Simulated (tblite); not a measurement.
Species: C6H6F3P.
Geometry (GFN2-xTB, Å), atoms numbered from 1 in this order:
```
atom  x, y, z in Å
F1    -1.9576   -0.7270   -1.4811
C2    -2.0610   -0.2381   -0.2365
F3    -2.7271   -1.1587    0.4791
F4    -2.8683    0.8322   -0.3145
C5    -0.7084    0.1017    0.3733
C6    -0.0272    1.1657   -0.4510
C7     1.2780    1.3847   -0.3894
P8     2.3626    0.4617    0.7356
C9     1.4515   -1.1026    0.6129
C10    0.1341   -1.1448    0.4797
H11   -0.9144    0.4929    1.3805
H12   -0.6659    1.7326   -1.1134
H13    1.7403    2.1638   -0.9783
H14    3.3228    0.1371   -0.2335
H15    2.0318   -2.0094    0.7023
H16   -0.3989   -2.0831    0.4228
```

Computed values, GFN2-xTB/tblite, gas phase, harmonic and unscaled. The method is semi-empirical: single wavenumbers can be off by several per cent or more. Modes of hydrogen on phosphorus can be 10 to 20 % off. One conformer, not necessarily the lowest.

Harmonic wavenumbers (cm⁻¹): 48.0, 59.3, 154.5, 184.5, 278.0, 338.3, 346.1, 361.6, 427.0, 483.0, 501.6, 513.4, 599.6, 667.0, 693.4, 706.3, 736.3, 762.8, 844.1, 868.6, 870.9, 886.9, 889.2, 980.2, 1044.9, 1046.2, 1079.3, 1153.4, 1156.0, 1185.1, 1234.4, 1241.2, 1284.2, 1318.3, 1643.0, 1679.6, 2229.0, 2877.5, 3059.9, 3061.3, 3073.7, 3075.6.

A = 2597, B = 699.6, C = 620.5 MHz; mass 166.016 u (most abundant isotopes); point group Cs, symmetry number 1.

**Question.** Zero-point energy?

**Answer.** Half the sum of the wavenumbers: 22822 cm⁻¹ = 273.01 kJ/mol.

**Question.** What is S at 298.15 K and 1 bar for an ideal gas of classical rigid rotors and harmonic oscillators?

**Answer.** Translation 172.61, rotation 125.66, vibration 106.68: S = 405.0 J/(mol K).

**Question.** And Cp and H(298.15 K) − H(0)?

**Answer.** Cp = 158.27 J/(mol K), of which vibrations give 125.01 (their classical limit is 42 R = 349.2); H(298.15 K) − H(0) = 27.28 kJ/mol without the zero-point energy, 17.37 from vibrations.

**Question.** Blend soft modes into free rotors: weight 1/[1 + (100 cm⁻¹/ν̃)⁴] for the oscillator and the rest for a rotor with moment μB/(μ + B), μ = h/(8π²ν), B = 10⁻⁴⁴ kg m². What vibrational entropy results?

**Answer.** 97.29 J/(mol K) in place of 106.68, which changes −T·S at 298.15 K by +2.80 kJ/mol.

**Question.** What must be added to the electronic energy to get the Gibbs energy at 298.15 K and 1 bar?

**Answer.** ZPE + [H(298.15 K) − H(0)] − T·S = 273.01 + 27.28 − 120.74 = 179.55 kJ/mol.

**Question.** How do the functions run with temperature in this model?

**Answer.** 
| T (K) | S (J/(mol K)) | Cp (J/(mol K)) | H − H(0) (kJ/mol) | G − H(0) (kJ/mol) | ln q(vib) |
| --- | --- | --- | --- | --- | --- |
| 50 | 250.8 | 50.4 | 2.05 | -10.49 | 0.51 |
| 100 | 291.0 | 68.2 | 4.99 | -24.10 | 1.48 |
| 373.15 | 443.9 | 189.2 | 40.34 | -125.30 | 7.61 |
| 500 | 505.3 | 230.4 | 67.10 | -185.56 | 10.69 |
| 750 | 609.4 | 281.3 | 131.69 | -325.35 | 16.61 |
| 1000 | 694.7 | 311.1 | 206.03 | -488.69 | 22.06 |

q(vib) and H(0) count from the zero-point level.

**Question.** Which modes carry the vibrational entropy at 298.15 K?

**Answer.** 48.0 cm⁻¹: 20.49; 59.3 cm⁻¹: 18.75; 154.5 cm⁻¹: 10.95; 184.5 cm⁻¹: 9.55; 278.0 cm⁻¹: 6.47; 338.3 cm⁻¹: 5.11 J/(mol K); the other 36 give 35.37 together.

Hindered rotation and anharmonicity are outside this model. Other conformers, if any are populated, would add a mixing term that is left out.

The GFN2-xTB harmonic vibrations run behind this (16 atoms in its input) took 0.56 s of wall time on one thread of Arm Neoverse V2. The host was shared, so the time is rough.
